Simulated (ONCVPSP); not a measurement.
## Transferability test, ONCV potential for neptunium (Np)

* Element: neptunium (Np)
* Generator: ONCVPSP 4.0.1
* Type: optimised norm-conserving Vanderbilt (ONCV)
* Functional: PBE
* Relativity: scalar-relativistic
* Frozen core: [Xe] 4f14 5d10
* Valence charge: 15
* Reference configuration: 5f4 6s2 6p6 6d1 7s2
* Partial waves: 6s+7s: rc 2.20 bohr, ncon 3, nbas 7, qcut 4.4 1/bohr, 2 projectors; 6p: rc 3.05 bohr, ncon 4, nbas 7, qcut 3.6 1/bohr, 2 projectors, debl 1.9 Ha; 6d: rc 4.00 bohr, ncon 4, nbas 9, qcut 3.1 1/bohr, 1 projector; 5f: rc 1.65 bohr, ncon 4, nbas 8, qcut 11.7 1/bohr, 1 projector
* Local potential: polynomial inside 1.30 bohr (lpopt 4, dvloc0 0 Ha)
* Core correction: none

Energies are relative to the spin-unpolarised reference configuration 5f4 6s2 6p6 6d1 7s2; without spin polarisation the order of configurations can differ from experiment. Not all tests gave a result: 1 of 4 tests not solved or not reliable.

```json
{"valence configuration": "5f4 6s2 6p6 6d1 7s1", "charge": "+1", "ΔE all-electron (eV)": "6.817", "error AE − PS (meV)": "-5.5"}
{"valence configuration": "5f4 6s2 6p6 6d1 7s0", "charge": "+2", "ΔE all-electron (eV)": "19.071", "error AE − PS (meV)": "-22"}
{"valence configuration": "5f4 6s1 6p6 6d1 7s2", "charge": "+1", "ΔE all-electron (eV)": "55.000", "error AE − PS (meV)": "-180"}
```

Note: no bound ghost flagged; GHOST(+) flagged for s at 7.6 eV, d at 57.4 eV, p at 69.4 eV.

Run time: the ONCVPSP run behind this took 4.1 s (wall time) on one thread (processor not recorded).
